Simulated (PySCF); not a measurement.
# Absolute configuration from chiroptical data

Method: PySCF, TDDFT CAM-B3LYP/def2-SVPD circular dichroism and optical rotation, one conformer, gas phase. Geometry: GFN2-xTB.

Values for one enantiomer of C4H8O3Si, R in 10⁻⁴⁰ esu² cm² (velocity form):
```
λ (nm)      f      R
   193  0.010  -12.2
   178  0.004  -12.6
   171  0.004   -9.8
   168  0.010  +26.5
   163  0.029  +27.8
   161  0.030  +21.1
   159  0.020  -11.4
   157  0.008   +2.7
   155  0.037  +10.9
   154  0.037  +12.5
   149  0.008   -2.8
   148  0.014  -10.4
```

[α] at 589.3 nm: +69 deg dm⁻¹ (g/mL)⁻¹ (origin-invariant length gauge).

(1) Which structure gives these signs?
A. C1O[SiH2][C@H]2CO[C@@H]1O2
B. C1O[SiH2][C@@H]2CO[C@H]1O2

Results:

(1) B. Its CIP labels in SMILES order are R, S; the other enantiomer gives every sign reversed.

Geometry of C1O[SiH2][C@@H]2CO[C@H]1O2 as run:
```xyz
16

C    -1.305    1.054    0.613
O    -0.288    1.743   -0.052
Si    1.232    1.207   -0.233
C     1.091   -0.682    0.019
C     0.220   -1.370   -1.028
O    -1.093   -0.990   -0.653
C    -1.033   -0.461    0.654
O     0.226   -0.742    1.171
H    -1.388    1.427    1.639
H    -2.241    1.229    0.077
H     2.082    1.693    0.852
H     1.572    1.583   -1.596
H     1.990   -1.241    0.265
H     0.306   -2.464   -0.980
H     0.412   -1.030   -2.047
H    -1.790   -0.946    1.287
```

Cost: the PySCF run behind this (16 atoms in its input) took 2.2 min of wall time on one thread of Arm Neoverse V1, with a peak memory of 1.1 GiB. The host was shared with other jobs.
